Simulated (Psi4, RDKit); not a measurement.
Internal rotation in C6H6OS, SMILES C=Cc1ccc(O)s1. Scanned: dihedral S8–C6–O7–H14; all other coordinates were relaxed at GFN2-xTB. Points at φ and −φ are mirror images. Heavy atoms are numbered in the order of the SMILES C=Cc1ccc(O)s1, hydrogens after them in the order of the atoms that carry them; the mirror image has the same energies with the sign of each dihedral reversed.

- MMFF94 // GFN2-xTB (RDKit)
- PBE-D3(BJ)/def2-SVP // GFN2-xTB (Psi4)

Energies relative to the lowest point of each profile, in kcal/mol:

```
φ / °  MMFF94
-----  ------
-150      4.1
-120      7.2
-90       8.6
-60       6.1
-30       1.9
0         0.0
30        1.9
60        6.1
90        8.6
120       7.2
150       4.1
180       2.7
```

**Question.** What does PBE-D3(BJ)/def2-SVP give at the same points?

**Answer.** -150: 0.7; -120: 2.0; -90: 2.4; -60: 1.5; -30: 0.5; 0: 0.2; 30: 0.5; 60: 1.5; 90: 2.4; 120: 2.0; 150: 0.7; 180: 0.0 (kcal/mol).
